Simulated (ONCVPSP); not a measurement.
Pseudopotential generation for lithium (Li): ONCV, PBE, fully relativistic.

Li, optimised norm-conserving Vanderbilt (ONCV), made with ONCVPSP 4.0.1 (PBE, fully relativistic). Core [He], reference 2s1. Waves: 2s: rc 2.55 bohr, ncon 5, nbas 8, qcut 2.8 1/bohr, 2 projectors, debl 1.3 Ha; p scattering state at 0.19 Ha: rc 2.55 bohr, ncon 4, nbas 7, qcut 2.8 1/bohr, 3 projectors, debl 3.9 Ha; d scattering state at 0.13 Ha: rc 2.80 bohr, ncon 4, nbas 8, qcut 2.9 1/bohr, 2 projectors, debl 2.6 Ha. Local part: polynomial inside 2.50 bohr (lpopt 5, dvloc0 6 Ha). Core correction: Teter function, fcfact 2.75, rcfact 1.75.

Open shells are filled in proportion to 2j + 1.

All-electron outer shells of the reference configuration (PBE, scalar-relativistic, ld1.x):

```csv
shell,level (eV),outermost node (bohr),outermost maximum (bohr)
1s,-51.85,–,0.36
2s,-2.87,0.83,3.12
```

Problem. Estimate the cutoffs (Ha) at which the residual kinetic energy of the hardest occupied pseudo-wave falls to 1 and 0.1 mHa per electron.

Solution. 2.2 Ha and 3.6 Ha. The cutoffs count occupied waves only; projector 2 of the p channel, the hardest unoccupied one, needs 41 Ha at the loose tolerance.

Problem. Does the potential have ghost states?

Solution. Ghosts flagged at negative energy: p3/2 at -273.4 eV, p1/2 at -220.5 eV; GHOST(+) flagged for p1/2 at 201.8 eV. A true bound ghost makes a file unfit for plane-wave use.

Problem. Tests: 2s0.5; 2s0 2p1. Which has the largest error in its energy relative to the reference configuration, and how large is it?

Solution. 2s0 2p1, with -84 meV (all-electron minus pseudo) on +1.79 eV.

Run time: the ONCVPSP run behind this took 4.3 s of wall time on one thread (processor not recorded).
